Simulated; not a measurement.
`CC[O][AlH2]` + H₂ → `C[O][AlH2]` + CH₄ at 700 K and 1 bar (hydrogenolysis of a C–C bond).

Gas-phase electronic energies from the program, PBE0-D4/def2-TZVP geometries. CCSD(T)/CBS is the MP2 limit (def2-TZVPP, def2-QZVPP) plus CCSD(T) − MP2 in def2-TZVPP, frozen cores. This one scheme is used for every species. One conformer a species, not always the lowest.

| species | CCSD(T)/CBS energy (Eh) | H − E (kJ/mol) | S (J/(mol·K)) |
| --- | --- | --- | --- |
| `CC[O][AlH2]` | -397.53493 | 293.0 | 438.3 |
| H₂ | -1.17544 | 46.8 | 155.3 |
| `C[O][AlH2]` | -358.26893 | 201.7 | 379.3 |
| CH₄ | -40.46206 | 145.9 | 224.0 |

H − E and S are ideal-gas, rigid-rotor, harmonic terms from PBE0-D4/def2-TZVP, for one conformer and one mirror image of each species. For small species the MP2-based limit differs from directly extrapolated CCSD(T) by up to some mEh (0.8 for H₂); such offsets cancel only in part. 1 Eh = 2625.50 kJ/mol, R = 8.31446 J/(mol·K).

Problem. By hand: ΔE, ΔH, ΔS and ΔG.

Solution. ΔE = (-358.26893) + (-40.46206) − (-397.53493) − (-1.17544) = -0.02062 Eh = -54.1 kJ/mol. Δ(H − E) = 201.7 + 145.9 − 293.0 − 46.8 = 7.8, so ΔH = -46.3 kJ/mol. ΔS = 379.3 + 224.0 − 438.3 − 155.3 = 9.7 J/(mol·K). ΔG = -46.3 − 700 × (9.7)/1000 = -53.1 kJ/mol.

Problem. By hand: the equilibrium constant, and the temperature at which ΔG would vanish if ΔH and ΔS stayed fixed.

Solution. log₁₀ K = −ΔG/(RT ln 10) = 4.0. ΔH and −TΔS have one sign here, so there is no such temperature.

The number of gas molecules stays the same, so ΔS is small and ΔH decides. A doubt of 5 kJ/mol in ΔE shifts log₁₀ K by 0.4 here. Other conformers and mirror images would add mixing entropy, several J/(mol·K) or more a flexible species. Modes under 60 cm⁻¹, often nearly free rotors, make the harmonic entropy too high. These are equilibria of isolated gas molecules and say nothing of rates. Largest T1 diagnostic: 0.012 (customary marks: 0.02 for closed shells, 0.045 for open ones).

ΔS is within the doubt of such terms, so its sign, and with it that verdict, could turn.

Wall times of runs on species here (2 to 11 atoms): PBE0-D4/def2-TZVPP single point (4 runs), 0.05 to 3.9 s each on 2 to 4 threads; CCSD(T)/def2-QZVPP single point (2 runs), 0.15 to 4.8 s each on 2 threads; PBE0-D4/def2-TZVP relaxation (4 runs), 0.15 to 45 s each on 2 to 4 threads; CCSD(T)/def2-TZVPP single point (4 runs), 0.1 s to 2.6 min each on 2 to 4 threads; PBE0-D4/def2-TZVP vibrational analysis (4 runs), 0.15 s to 3.3 min each on 2 to 4 threads; MP2/def2-QZVPP single point (2 runs), 4.7 to 35 s each on 2 to 4 threads. The processor was Arm Neoverse V2 (where recorded). Some hosts were shared, and the program was a development build.
